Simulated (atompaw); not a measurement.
**PBE PAW (atompaw) dataset for Os (Z = 76), scalar-relativistic all-electron reference.**

atompaw 4.2.0.5 was run on this input:

```
Os 76
GGA-PBE scalarrelativistic loggrid 2001 logderivrange -9 5 351
6 6 5 4 0 0
6 0 1.75
6 1 0
5 2 6
0 0 0
c
c
c
c
v
v
c
c
c
v
v
c
c
v
c
2
2.15 1.60 1.75 1.35
n
n
y
0.8
n
custom rrkj vanderbiltortho sinc
3 0 ultrasoft
1.40
2.15
2.00
2.15
2.15
2.15
PWSCFOUT
UPFDX 0.0125d0 UPFXMIN -7.d0 UPFZMESH 76.d0
END
```

Command:

```bash
atompaw < Os.input > Os.log
```

The program printed (summary file):

```
Completed calculations for Os (AE)

 Exchange-correlation type: GGA, Perdew-Burke-Ernzerhof

 Radial integration grid is logarithmic
 r0 =   9.0108695E-05 h =   6.8482608E-03   n =      2001 rmax =   8.0000000E+01

 Scalar relativistic calculation

 AEatom converged in  38 iterations
   nz     =  76.00
   delta  =       9.328162809061E-17

 All Electron Orbital energies:
  n  l      occupancy      energy
  1  0      2.0000000E+00 -5.4302869E+03
  2  0      2.0000000E+00 -9.4583770E+02
  3  0      2.0000000E+00 -2.2021767E+02
  4  0      2.0000000E+00 -4.6584248E+01
  5  0      2.0000000E+00 -6.8685977E+00
  6  0      1.7500000E+00 -5.7490440E-01
  2  1      6.0000000E+00 -8.2349880E+02
  3  1      6.0000000E+00 -1.8430282E+02
  4  1      6.0000000E+00 -3.4807073E+01
  5  1      6.0000000E+00 -3.8769437E+00
  6  1      0.0000000E+00 -1.9272142E-01
  3  2      1.0000000E+01 -1.4421631E+02
  4  2      1.0000000E+01 -2.0194087E+01
  5  2      6.0000000E+00 -5.9739178E-01
  4  3      1.4000000E+01 -3.9595662E+00

 Total energy
   Total                    :   -34507.57903215950500

 ---
 Completed calculations for Os (SC)

 Exchange-correlation type: GGA, Perdew-Burke-Ernzerhof

 Radial integration grid is logarithmic
 r0 =   9.0108695E-05 h =   6.8482608E-03   n =      2001 rmax =   8.0000000E+01

 Scalar relativistic calculation

 SCatom converged in   4 iterations
   nz     =  76.00
   delta  =       1.599782731684E-15

 Valence Electron Orbital energies:
  n  l      occupancy      energy
   5  0      2.0000000E+00 -6.8685977E+00
   6  0      1.7500000E+00 -5.7490439E-01
   5  1      6.0000000E+00 -3.8769437E+00
   6  1      0.0000000E+00 -1.9272143E-01
   5  2      6.0000000E+00 -5.9739178E-01

 Total energy
   Total                    :   -34507.57903215329861
   Valence                  :     -832.49788462741458

 PAW parameters:
       lmax =            2
         rc =    2.1513685206104878
        irc =         1473
   rc_shape =    1.6025796354393920
    rc_vloc =    1.7518051721694139
    rc_core =    1.3503955947889397
   Vloc: Non norm-conserving form with l= 3;e=   0.0000E+00
   Projector type: RRKJ pseudization + Vanderbilt ortho.
   Sinc^2 compensation charge shape zeroed at   1.6026E+00

 Number of basis functions     6
 No.   n  nodes  l      Energy         Cp coeff         Occ
  1    5    4    0   -0.6868598E+01 -0.4191765E+00  0.2000000E+01
  2    6    5    0   -0.5749044E+00  0.2922363E+01  0.1750000E+01
  3    5    3    1   -0.3876944E+01 -0.4894482E+00  0.6000000E+01
  4    6    4    1   -0.1927214E+00 -0.2264014E+01  0.0000000E+00
  5    5    2    2   -0.5973918E+00 -0.8566758E+01  0.6000000E+01
  6  999    3    2    0.8000000E+00 -0.9769820E-01  0.0000000E+00

 Eigenvalues of overlap operator (in the basis of projectors):
    1        3.39527753E-02
    2        7.72878058E-02
    3        2.11666783E-01
    4        2.06321395E+01
    5        2.06892770E+01
    6        2.62420858E+01

 Orbital leakage outside PAW augmentation regions
   orb  is_core?  %out_of_sphere
   1 0    T           0.00
   2 0    T           0.00
   3 0    T           0.00
   4 0    T           0.00
   5 0    F           0.41
   6 0    F          77.20
   2 1    T           0.00
   3 1    T           0.00
   4 1    T           0.00
   5 1    F           2.22
   6 1    F          94.39
   3 2    T           0.00
   4 2    T           0.00
   5 2    F          26.50
   4 3    T           0.04

 Summary of PAW energies
   Total valence energy     :   -832.49789867247875
   Smooth energy            :    101.82438350529934
   One center               :   -934.32228217777811
   Smooth kinetic           :     46.09914283096177
   Vloc energy              :     33.64162729738808
   Smooth exch-corr         :    -22.72670138239668
   One-center xc            :   -653.48560069809685
```

The run took about 13 s on one core of a shared server CPU.
